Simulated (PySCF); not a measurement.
Orbital gap (eV) of eight silicon and germanium compounds: PBE beside HF, computed with PySCF for isolated molecules in the bases named; differences from unrounded values. The eight are the first of their class met in an unordered collection, after screening for sound electronic states; none was chosen by its value. Each molecule has one DFT geometry for both levels.

```
molecule                                             basis     HF   PBE  difference
-----------------------------------------------  ---------  -----  ----  ----------
C₂H₇FSi₃, SMILES F[SiH2]C#C[SiH2][SiH3]          def2-TZVP  12.61  4.73       -7.88
CH₆O₃Si₂, SMILES [SiH2]([SiH2]O)OC=O             def2-TZVP  13.58  4.84       -8.73
CH6Cl2OSi2, SMILES C[Si](Cl)(Cl)[SiH2]O          def2-TZVP  13.29  5.01       -8.28
Si(H)2(Br)(OEt) (C₂H₇BrOSi), SMILES CCO[SiH2]Br  def2-TZVP  14.72     …           …
C2H5ClFNSi, SMILES Cl[Si@H](/C=C/F)N             def2-TZVP  13.59     …           …
C2H7F2NSi, SMILES [SiH2](N)CC(F)F                def2-TZVP  13.99     …           …
C₃H₄ClNSi, SMILES Cl[Si@H]1C=CC=N1               def2-TZVP  11.67  2.90       -8.77
C₃H₉GeN, SMILES [CH3][GeH]1[CH2]N[CH2]1          def2-TZVP  13.35  4.87       -8.47
```

Task: Some entries are withheld; supply them. (Estimate from the structure and the level; the computed values follow.)

Result: 
- C2H7F2NSi, SMILES [SiH2](N)CC(F)F, PBE: 5.59
- C2H7F2NSi, SMILES [SiH2](N)CC(F)F, difference: -8.40
- C2H5ClFNSi, SMILES Cl[Si@H](/C=C/F)N, PBE: 4.96
- C2H5ClFNSi, SMILES Cl[Si@H](/C=C/F)N, difference: -8.63
- Si(H)2(Br)(OEt) (C₂H₇BrOSi), SMILES CCO[SiH2]Br, PBE: 6.33
- Si(H)2(Br)(OEt) (C₂H₇BrOSi), SMILES CCO[SiH2]Br, difference: -8.39

PBE lies below HF in 8 and above it in 0 of the eight; the mean signed difference is -8.44 and the largest -8.77 eV.
